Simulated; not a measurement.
A set of 12 reactions (substitution), with CCSD(T)/CBS values in kJ/mol:

```tsv
reaction	ΔE
`FB(S)[CH2][GeH3]` + `BO` → `BO[CH2][GeH3]` + `FBS`	126.1
`FC(S)=[Se]` + HCl → `FC(Cl)=[Se]` + H₂S	35.1
`C[Si]1(F)[SiH2]S1` + `[OH][Ga]([F])[F]` → `C[O][Ga]([F])[F]` + `F[SiH]1[SiH2]S1`	116.6
`CBC([SiH3])Cl` + HCl → `[SiH3]C(Cl)Cl` + `BC`	99.0
`C[CH2][AlH][OH]` + `OB(O)O` → `CCOB(O)O` + `[OH][AlH2]`	69.8
`[CH3][GeH]` + `CB(N)S` → `CSB(C)N` + `[GeH2]`	47.7
`CCCCC(C)C` + `NB(N)O` → `CC(C)OB(N)N` + `CCCC`	32.6
`C#CC(=C)[SiH3]` + HBr → `C=C([SiH3])Br` + `C#C`	39.6
`O[CH](F)[GeH2][F]` + `C[SeH]` → `C[Se]C(O)F` + `[F][GeH3]`	10.4
`OC[SiH](F)CF` + `S[SiH2]S` → `OCS[SiH2]S` + `FC[SiH2]F`	21.4
`[F][AlH][CH2]S` + `NBO` → `OBNCS` + `[F][AlH2]`	70.8
`CB[CH2][AlH2]` + `CC(N)=O` → `CNC(C)=O` + `B[CH2][AlH2]`	68.6
```

Calculated with an electronic-structure code (gas phase, PBE0-D4/def2-TZVP geometries, no zero-point term in ΔE). CCSD(T)/CBS is the MP2 limit (def2-TZVPP, def2-QZVPP) plus CCSD(T) − MP2 in def2-TZVPP, frozen cores. This one scheme is used for every species. DFT in def2-TZVPP. B3LYP here is the variant with VWN-RPA as its local correlation; programs differ in this. For Br, Ga, Ge, Se outer-core shells are correlated without core-valence functions, which leaves a few kJ/mol of doubt a bond. Scalar relativity is left out up to krypton. One conformer a species, not always the lowest.

**Question.** Give the mean, mean absolute and largest difference (level minus CCSD(T)/CBS, kJ/mol) for: PBE-D4, r2SCAN-D4, PBE0-D4, ωB97X-V, ωB97M-V, B2PLYP, r2SCAN, B3LYP, MP2/def2-TZVPP, CCSD/def2-TZVPP, CCSD(T)/def2-TZVPP, MP2/def2-QZVPP, MP2/CBS(def2), CCSD/CBS(def2). (Best estimate.)

**Answer.** The program gave:
```tsv
level	mean	mean absolute	largest
PBE-D4	-1.7	3.7	9.7
r2SCAN-D4	0.4	2.6	9.5
PBE0-D4	0.4	2.8	10.9
ωB97X-V	-3.4	4.2	-7.9
ωB97M-V	-0.6	1.9	-5.5
B2PLYP	-1.8	3.0	-7.9
r2SCAN	0.3	2.4	9.1
B3LYP	-3.1	5.6	-13.3
MP2/def2-TZVPP	1.8	2.8	6.9
CCSD/def2-TZVPP	-0.3	2.5	5.6
CCSD(T)/def2-TZVPP	-0.9	1.9	-3.5
MP2/def2-QZVPP	2.3	3.4	7.5
MP2/CBS(def2)	2.7	4.0	8.6
CCSD/CBS(def2)	0.6	1.1	4.2
```

The largest T1 diagnostic in the set is 0.016, for `FC(S)=[Se]` (customary mark 0.02).

CCSD(T)/CBS is a level of theory with its own doubt, and the functionals carry their triple-zeta basis error, so these figures describe this set and don't rank the functionals.

Wall times of runs on species here (2 to 23 atoms): PBE-D4/def2-TZVPP single point (47 runs), 0.2 to 11 s each on 2 to 4 threads, plus one NVIDIA H100 GPU for 3 of the runs; B97M-V/def2-TZVPP single point (33 runs), 0.55 to 18 s each on 2 to 4 threads, plus one NVIDIA H100 GPU for 2 of the runs; MP2/def2-QZVPP single point (34 runs), 3.5 to 53 s each on 2 to 4 threads, plus one NVIDIA H100 GPU for 4 of the runs; PBE0-D4/def2-TZVP vibrational analysis (31 runs), 1.5 s to 5.2 min each on 2 to 4 threads. They ran on various AMD EPYC, Arm Neoverse and Intel Xeon processors (where recorded). Some hosts and some GPUs were shared, and the program was a development build.
